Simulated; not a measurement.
Problem. Charge is removed step by step from the 6p3/2 level of At2+, starting from [Hg] 6p(1/2: 2, 3/2: 1). Level of theory: Dirac Kohn-Sham, LDA (Slater exchange, Perdew-Wang correlation), spin-unpolarised, spherical densities, finite nucleus; Fermi nuclear charge, rms radius 5.5391 fm (a radial shooting solver on a logarithmic mesh with Libxc functionals). At the starting occupation the eigenvalue is -21.912 eV. Estimate the energy to remove one whole electron from this level, the eigenvalue at the end, and how far E(n) bends from a straight line.

Solution. Delta-SCF 26.376 eV; final eigenvalue -30.931 eV; the deviation from the straight line is -1.128 eV at 0.5 electron removed, the largest on the grid computed. Slater's transition state (half an electron removed) gives 26.353 eV. Integrating minus the eigenvalue over the occupation (Janak's theorem) gives 26.376 eV. The mean slope of the eigenvalue, de/dn, is 9.02 eV per electron. Ionisation energy of At2+ in the NIST Atomic Spectra Database: 26.58 eV (semi-empirical).

Beside tabulated values, note that spin-unpolarised runs miss the spin-polarisation part of the exchange energy of open shells.

Timing: 11 timed runs behind this needed 0.13 to 0.14 s of wall time each (median 0.14 s), on one thread (processor not recorded).
